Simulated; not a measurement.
Gas-phase electronic energies from the program, PBE0-D4/def2-TZVP geometries. CBS: MP2 limit from def2 TZ/QZ plus the TZ coupled-cluster correction, frozen cores. Functionals use def2-TZVPP. B3LYP here is the variant with VWN-RPA as its local correlation; programs differ in this. Elements past krypton have def2 core potentials. For In, Se outer-core shells are correlated without core-valence functions, which leaves a few kJ/mol of doubt a bond. Scalar relativity is left out up to krypton. Each species was taken in one conformer, which may not be the lowest.

Reaction (formal exchange of groups at the Se–C bond): `N=C([SiH3])[SeH]` + `[F][InH2]` → `[F][InH][SeH]` + `N=C[SiH3]`

`N=C([SiH3])[SeH]`:

Cartesian coordinates in Å:
```
N -1.229 -0.778 -1.326
C -0.722 -0.026 -0.445
Si 0.966 -0.234 0.386
Se -1.786 1.481 0.097
H -0.607 -1.551 -1.560
H 1.589 -1.455 -0.186
H 0.786 -0.378 1.853
H 1.806 0.959 0.112
H -0.803 1.982 1.069
```

`[F][InH2]`:

```xyz
4

F     1.273   -0.145    1.217
In   -0.140    0.016   -0.133
H    -0.522   -1.513   -0.777
H    -0.611    1.642   -0.307
```

`[F][InH][SeH]`:

```xyz
5

F    -1.235   -0.563   -1.335
In   -0.602    0.375    0.259
Se    1.799   -0.146    0.591
H    -1.732    1.328    1.094
H     1.770   -0.994   -0.610
```

`N=C[SiH3]`:

```xyz
8

N     1.611   -0.413    0.409
C     0.569   -0.446   -0.316
Si   -0.960    0.536    0.199
H     2.360   -0.987    0.015
H     0.523   -1.035   -1.246
H    -2.105   -0.402    0.358
H    -1.306    1.495   -0.885
H    -0.692    1.253    1.466
```

```csv
level,ΔE (kcal/mol)
PBE-D4,-26.7
B3LYP-D4,-28.8
ωB97X-V,-29.8
r2SCAN,-28.7
MP2/def2-TZVPP,-29.6
MP2/def2-QZVPP,-30.4
MP2/CBS(def2),-31.1
CCSD/CBS(def2),-32.4
```

(1) What does CCSD(T)/CBS give? (An estimate is asked.)

Largest T1 diagnostic among the species: 0.016.

## Answers

(1) Computed: -31.3 kcal/mol. The listed levels differ from it by 4.6, 2.5, 1.5, 2.6, 1.7, 0.9, 0.2, -1.1 kcal/mol.

In def2-TZVPP, CCSD(T) changes the Hartree–Fock value by +6.2 kcal/mol (the triples alone add +1.1 kcal/mol) and MP2 changes it by +6.4 kcal/mol. The D4 term adds +1.9 kcal/mol with B3LYP and +1.0 kcal/mol with PBE0; it sums over pairs of atoms, weighted by their polarisabilities, and B3LYP, whose exchange is more repulsive, gets the larger term.

CCSD(T)/CBS has its own doubt, a few kJ/mol and more with outer-core shells, so smaller differences from it don't rank the levels.

Wall times of runs on species here (4 to 9 atoms): PBE-D4/def2-TZVPP single point (4 runs), 0.9 to 2.5 s each on 2 to 4 threads; B3LYP-D4/def2-TZVPP single point (4 runs), 1 to 6.5 s each on 2 to 4 threads; wB97X-V/def2-TZVPP single point (4 runs), 2 to 16 s each on 2 to 4 threads; CCSD(T)/def2-TZVPP single point (4 runs), 5.5 to 79 s each on 2 to 4 threads, plus one NVIDIA H100 GPU for one of the runs; PBE0-D4/def2-TZVP relaxation (4 runs), 6 to 39 s each on 2 to 4 threads; PBE0-D4/def2-TZVP vibrational analysis (3 runs), 18 s to 1.9 min each on 2 threads. They ran on AMD EPYC 7R13 or Arm Neoverse V2 (where recorded). Some hosts and some GPUs were shared, and the program was a development build.
